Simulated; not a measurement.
Start from `O[SiH2]OC(O)F` and change one atom or group to get `OC(O)F`.

PBE0-D4/def2-TZVP geometries, multiplicity 1. Each molecule was computed in one conformer, which needn't be the lowest.

| property | `O[SiH2]OC(O)F` |
| --- | --- |
| HOMO–LUMO gap (ωB97M-V/def2-TZVPP) / eV | 13.24 |
| LUMO energy (ωB97M-V/def2-TZVPP) / eV | 1.99 |
| LUMO energy (B3LYP/def2-TZVPP) / eV | 0.10 |
| HOMO–LUMO gap (PBE/def2-TZVPP) / eV | 6.94 |
| HOMO energy (B3LYP/def2-TZVPP) / eV | -8.74 |
| LUMO energy (PBE0/def2-TZVPP) / eV | 0.41 |

Problem. What does the change do to each property? (Estimate.)

Solution. Computed: 
```
                               property  `OC(O)F`  shift
HOMO–LUMO gap (ωB97M-V/def2-TZVPP) / eV     13.88   0.64
  LUMO energy (ωB97M-V/def2-TZVPP) / eV      2.33   0.34
    LUMO energy (B3LYP/def2-TZVPP) / eV      0.50   0.40
    HOMO–LUMO gap (PBE/def2-TZVPP) / eV      7.30   0.36
    HOMO energy (B3LYP/def2-TZVPP) / eV     -8.81  -0.07
     LUMO energy (PBE0/def2-TZVPP) / eV      0.93   0.52
```

With PBE0 the HOMO falls by 0.12 eV and the LUMO rises by 0.52 eV, so the gap widens by about 0.64 eV. PBE moves the HOMO by 0.18 eV and ωB97M-V by -0.29 eV.

B3LYP here is the variant with VWN-RPA as its local correlation; programs differ in this.

Positive LUMOs are unbound, so they and the gaps depend on the basis.

Wall times of runs on species here (7 to 11 atoms): PBE0-D4/def2-TZVPP single point (2 runs), 2.1 to 3.6 s each on 2 to 4 threads; B97M-V/def2-TZVPP single point, 7 s on 2 threads; PBE0-D4/def2-TZVP relaxation (2 runs), 15 to 54 s each on 2 to 4 threads; PBE0-D4/def2-TZVP vibrational analysis, 60 s on 2 threads. The processor was Arm Neoverse V1. The hosts were shared, so the times are rough. The program was a development build.
